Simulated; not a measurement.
Abridged output of a molecular run:

```
Functional definition: HF
1231 factors; integrals over basis functions are off by at most 1.5e-3 eV
mean field evaluation 1: about -123727.6847 eV, gradient 2.3e1 eV
mean field evaluation 2: about -123727.7249 eV, gradient 2.3e1 eV
mean field evaluation 4: about -123729.7285 eV, gradient 2.9e0 eV
mean field evaluation 8: about -123729.7672 eV, gradient 3.6e-4 eV
mean field -123729.76715004 eV, -4546.9850757156 hartree, gradient 3.1e-6 eV, S^2 0.000000; 0 other end points of the search recorded, 0 dependent functions left out
20 core orbitals not correlated: weight in the atoms' cores, before any rotation towards them, 1.000 or more for the frozen orbitals, at most 0.000 for the correlated occupied ones
reference -123729.76715004 eV, -4546.9850757156 hartree; 22, 22 occupied and 80, 80 virtual orbitals, 1231 factors
second order -20.18992226 eV of doubles, -0.00000000 eV of singles
cycle   1  -20.44771528 eV  change   -2.6e-1 eV  update   1.1e-1
cycle   2  -21.12752731 eV  change   -6.8e-1 eV  update   3.5e-2
cycle   3  -21.20220335 eV  change   -7.5e-2 eV  update   1.5e-2
cycle   4  -21.20179763 eV  change    4.1e-4 eV  update   4.5e-3
cycle   5  -21.20420659 eV  change   -2.4e-3 eV  update   1.8e-3
cycle   6  -21.20380080 eV  change    4.1e-4 eV  update   5.7e-4
cycle   7  -21.20362100 eV  change    1.8e-4 eV  update   2.1e-4
cycle   8  -21.20366329 eV  change   -4.2e-5 eV  update   7.5e-5
cycle   9  -21.20364482 eV  change    1.8e-5 eV  update   2.7e-5
perturbative correction -0.70902915 eV, -0.0260563408 hartree
Total energy: -123751.67982401 eV, -4547.7903516312 hartree
```

Its atoms:

```xyz
10

C     0.172   -1.593   -1.021
C     0.400   -0.326   -0.702
As    1.010    0.159    1.074
As   -0.806    1.672    1.712
H    -0.192   -1.874   -2.005
H     0.340   -2.401   -0.315
H     0.224    0.467   -1.424
H     1.872    1.335    0.627
H    -1.812    0.532    1.767
H    -1.207    2.029    0.286
```

Task: Which basis set was used?
A. cc-pV(T+d)Z
B. def2-QZVPP
C. cc-pV(Q+d)Z
D. def2-SVP

Result: D. It gives 122 functions.

Task: Write the keys of the input that set method, charge and spin (a neutral closed shell needs none for the last two).

Result: 
```yaml
correlation: {method: ccsd_t}
```

Wall-clock time of a run on this molecule (10 atoms): CCSD(T)/def2-SVP single point, 13 s. It ran on 4 threads (processor not recorded). The program was a development build.
